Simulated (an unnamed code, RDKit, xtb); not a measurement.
System: 3-chlorofuran, C4H3ClO, charge 0, multiplicity 1. SMILES: c1(Cl)ccoc1

Atoms: Cl1, C2, C3, C4, O5, C6, H7, H8, H9. Bonds: Cl1-C2, C2-C3, C2-C6, C3-C4, C3-H7, C4-O5, C4-H8, O5-C6, C6-H9.

Optimised bond lengths (Å) and angles (degrees) at several levels: MMFF94 with RDKit; GFN1-xTB with xtb; GFN2-xTB with xtb; HF/def2-TZVP with the unnamed code; SVWN5/def2-TZVP with the unnamed code; r2SCAN/def2-TZVP with the unnamed code; B3LYP-D3(BJ)/def2-TZVP with the unnamed code.

```tsv
coordinate	MMFF94	GFN1-xTB	GFN2-xTB	HF/def2-TZVP	SVWN5/def2-TZVP	r2SCAN/def2-TZVP	B3LYP-D3(BJ)/def2-TZVP
Cl1-C2	1.693	1.710	1.708	1.713	___	1.713	1.721
C2-C3	1.413	1.422	1.419	1.435	___	1.426	1.430
C2-C6	1.374	1.364	1.365	1.333	___	1.359	1.356
C3-C4	1.376	1.360	1.360	1.335	___	1.357	1.355
C3-H7	1.080	1.076	1.069	1.067	___	1.078	1.076
C4-O5	1.360	1.346	1.341	1.338	___	1.360	1.361
C4-H8	1.081	1.078	1.072	1.067	___	1.077	1.075
O5-C6	1.360	1.350	1.341	1.340	___	1.361	1.361
Cl1-C2-C3	125.7	126.3	126.5	126.3	___	126.2	126.2
Cl1-C2-C6	127.8	126.9	126.9	126.9	___	126.3	126.5
```

Some entries are withheld; supply them.


- Cl1-C2, SVWN5/def2-TZVP: 1.698
- C2-C3, SVWN5/def2-TZVP: 1.418
- C2-C6, SVWN5/def2-TZVP: 1.359
- C3-C4, SVWN5/def2-TZVP: 1.356
- C3-H7, SVWN5/def2-TZVP: 1.088
- C4-O5, SVWN5/def2-TZVP: 1.348
- C4-H8, SVWN5/def2-TZVP: 1.087
- O5-C6, SVWN5/def2-TZVP: 1.348
- Cl1-C2-C3, SVWN5/def2-TZVP: 126.4
- Cl1-C2-C6, SVWN5/def2-TZVP: 126.5
